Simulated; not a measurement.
Born–Oppenheimer molecular dynamics of CH4Cl2Si (8 atoms, charge 0, multiplicity 1). It starts at the highest image of a converged band, a first-order saddle point between two minima.

Computed with an electronic-structure code, RKS PBE-D4/def2-SVP.

```
ensemble                      : NVE (velocity Verlet)
time step                     : 0.5 fs
steps asked                   : 200
starting velocities drawn for : 100 K
seed                          : 3001
```

Frames 0.5 fs apart, positions in Å, forces in eV/Å.

Velocities at 45 fs (Å/ps):

```
Si -2.41 1.50 0.63
H 4.72 -0.56 4.99
Cl 2.00 0.11 0.03
C -2.12 -1.51 -0.49
H 15.85 -7.33 3.61
H 1.95 -7.77 1.73
H 1.34 -1.98 5.40
Cl -0.05 -0.28 -0.81
```

```xyz
8
Properties=species:S:1:pos:R:3:forces:R:3 time_fs=45 energy_less_start_eV=0.028 T=64
Si -0.680 -0.104 0.487 -0.08 0.16 -0.47
H 1.199 -0.060 1.382 -0.29 -0.13 0.27
Cl 2.220 0.294 0.600 0.37 0.13 -0.21
C -0.905 1.468 -0.620 0.69 -0.21 0.42
H -1.933 1.510 -0.994 -0.51 -0.06 -0.27
H -0.729 2.400 -0.028 0.10 -0.25 -0.19
H -0.206 1.401 -1.493 -0.25 0.15 0.25
Cl -0.808 -1.633 -0.995 -0.03 0.20 0.20
8
Properties=species:S:1:pos:R:3:forces:R:3 time_fs=45.5 energy_less_start_eV=0.032 T=60
Si -0.681 -0.104 0.488 -0.07 0.13 -0.47
H 1.201 -0.061 1.385 -0.27 -0.12 0.25
Cl 2.221 0.294 0.600 0.34 0.13 -0.19
C -0.906 1.467 -0.621 0.94 -0.26 0.52
H -1.926 1.506 -0.993 -0.79 -0.03 -0.37
H -0.728 2.396 -0.028 0.10 -0.19 -0.16
H -0.206 1.400 -1.490 -0.22 0.15 0.21
Cl -0.808 -1.633 -0.995 -0.03 0.21 0.21
8
Properties=species:S:1:pos:R:3:forces:R:3 time_fs=46 energy_less_start_eV=0.035 T=55
Si -0.682 -0.103 0.488 -0.05 0.10 -0.47
H 1.202 -0.061 1.389 -0.24 -0.11 0.21
Cl 2.222 0.294 0.600 0.30 0.11 -0.16
C -0.907 1.467 -0.621 1.10 -0.33 0.61
H -1.920 1.502 -0.992 -1.00 -0.01 -0.44
H -0.726 2.392 -0.028 0.09 -0.12 -0.13
H -0.206 1.400 -1.486 -0.17 0.14 0.16
Cl -0.808 -1.633 -0.995 -0.03 0.21 0.22
8
Properties=species:S:1:pos:R:3:forces:R:3 time_fs=46.5 energy_less_start_eV=0.036 T=54
Si -0.683 -0.102 0.488 -0.04 0.08 -0.47
H 1.203 -0.062 1.392 -0.19 -0.09 0.17
Cl 2.223 0.294 0.600 0.24 0.09 -0.11
C -0.907 1.466 -0.621 1.16 -0.39 0.67
H -1.917 1.498 -0.992 -1.11 0.00 -0.48
H -0.725 2.387 -0.028 0.09 -0.04 -0.08
H -0.206 1.400 -1.483 -0.11 0.12 0.08
Cl -0.808 -1.633 -0.996 -0.03 0.22 0.23
8
Properties=species:S:1:pos:R:3:forces:R:3 time_fs=47 energy_less_start_eV=0.035 T=56
Si -0.685 -0.101 0.488 -0.02 0.05 -0.47
H 1.203 -0.064 1.397 -0.14 -0.07 0.11
Cl 2.224 0.294 0.600 0.18 0.07 -0.07
C -0.908 1.465 -0.621 1.10 -0.46 0.69
H -1.917 1.494 -0.994 -1.12 0.02 -0.48
H -0.723 2.382 -0.028 0.08 0.05 -0.03
H -0.207 1.400 -1.478 -0.05 0.11 0.00
Cl -0.808 -1.633 -0.996 -0.03 0.23 0.24
8
Properties=species:S:1:pos:R:3:forces:R:3 time_fs=47.5 energy_less_start_eV=0.031 T=61
Si -0.686 -0.101 0.488 0.00 0.02 -0.46
H 1.203 -0.065 1.401 -0.09 -0.04 0.05
Cl 2.225 0.294 0.600 0.11 0.05 -0.01
C -0.908 1.464 -0.620 0.93 -0.52 0.67
H -1.919 1.491 -0.997 -1.01 0.03 -0.43
H -0.721 2.377 -0.028 0.07 0.14 0.02
H -0.208 1.400 -1.474 0.02 0.09 -0.09
Cl -0.808 -1.633 -0.997 -0.03 0.23 0.25
8
Properties=species:S:1:pos:R:3:forces:R:3 time_fs=48 energy_less_start_eV=0.025 T=68
Si -0.687 -0.100 0.489 0.02 -0.01 -0.46
H 1.203 -0.067 1.406 -0.03 -0.02 -0.01
Cl 2.226 0.295 0.600 0.04 0.02 0.04
C -0.908 1.462 -0.620 0.66 -0.57 0.62
H -1.924 1.487 -1.001 -0.80 0.04 -0.34
H -0.719 2.372 -0.028 0.06 0.23 0.07
H -0.209 1.401 -1.471 0.09 0.07 -0.18
Cl -0.808 -1.633 -0.997 -0.03 0.24 0.26
8
Properties=species:S:1:pos:R:3:forces:R:3 time_fs=48.5 energy_less_start_eV=0.021 T=74
Si -0.688 -0.099 0.489 0.03 -0.04 -0.45
H 1.203 -0.068 1.411 0.03 0.01 -0.07
Cl 2.227 0.295 0.600 -0.03 0.00 0.10
C -0.907 1.461 -0.619 0.35 -0.60 0.54
H -1.931 1.483 -1.005 -0.53 0.05 -0.23
H -0.717 2.368 -0.029 0.04 0.29 0.11
H -0.210 1.402 -1.467 0.15 0.06 -0.26
Cl -0.808 -1.633 -0.997 -0.03 0.24 0.27
8
Properties=species:S:1:pos:R:3:forces:R:3 time_fs=49 energy_less_start_eV=0.018 T=77
Si -0.690 -0.098 0.489 0.05 -0.08 -0.44
H 1.203 -0.070 1.415 0.08 0.03 -0.13
Cl 2.228 0.295 0.600 -0.10 -0.03 0.15
C -0.907 1.460 -0.619 0.02 -0.61 0.44
H -1.938 1.480 -1.010 -0.22 0.05 -0.11
H -0.714 2.365 -0.028 0.02 0.34 0.14
H -0.210 1.403 -1.464 0.19 0.04 -0.32
Cl -0.808 -1.633 -0.997 -0.03 0.25 0.28
8
Properties=species:S:1:pos:R:3:forces:R:3 time_fs=49.5 energy_less_start_eV=0.019 T=76
Si -0.691 -0.098 0.489 0.06 -0.11 -0.44
H 1.202 -0.071 1.419 0.13 0.05 -0.18
Cl 2.229 0.295 0.600 -0.16 -0.05 0.20
C -0.907 1.458 -0.618 -0.29 -0.60 0.33
H -1.947 1.476 -1.016 0.08 0.06 0.02
H -0.712 2.362 -0.028 0.00 0.36 0.15
H -0.210 1.404 -1.462 0.21 0.03 -0.36
Cl -0.808 -1.633 -0.998 -0.03 0.25 0.28
8
Properties=species:S:1:pos:R:3:forces:R:3 time_fs=50 energy_less_start_eV=0.022 T=72
Si -0.692 -0.097 0.489 0.08 -0.14 -0.42
H 1.203 -0.072 1.423 0.17 0.07 -0.23
Cl 2.231 0.295 0.600 -0.21 -0.07 0.24
C -0.907 1.457 -0.617 -0.55 -0.56 0.21
H -1.955 1.473 -1.021 0.36 0.07 0.14
H -0.710 2.361 -0.027 -0.03 0.36 0.14
H -0.209 1.405 -1.461 0.21 0.01 -0.37
Cl -0.808 -1.633 -0.998 -0.03 0.26 0.29
8
Properties=species:S:1:pos:R:3:forces:R:3 time_fs=50.5 energy_less_start_eV=0.027 T=65
Si -0.693 -0.096 0.488 0.09 -0.18 -0.41
H 1.204 -0.073 1.427 0.20 0.09 -0.27
Cl 2.232 0.295 0.600 -0.25 -0.08 0.28
C -0.907 1.455 -0.616 -0.73 -0.50 0.10
H -1.962 1.470 -1.026 0.60 0.08 0.24
H -0.707 2.360 -0.026 -0.06 0.32 0.11
H -0.208 1.406 -1.461 0.19 0.01 -0.35
Cl -0.808 -1.633 -0.998 -0.03 0.26 0.30
```

Of the whole run (100 fs, mean temperature of the second half 54 K): The conserved energy stayed within 0.071 meV per atom of its start (net change 0.037 meV per atom), so the integration is sound. A run of 0.1 ps of so small a system gives no equilibrium averages. The orbitals stay closed-shell, which can raise the energy where a bond breaks towards radicals; this wasn't checked here.

The run took 4.6 min on 2 threads of Arm Neoverse V2 (shared host), peak memory 0.12 GiB.
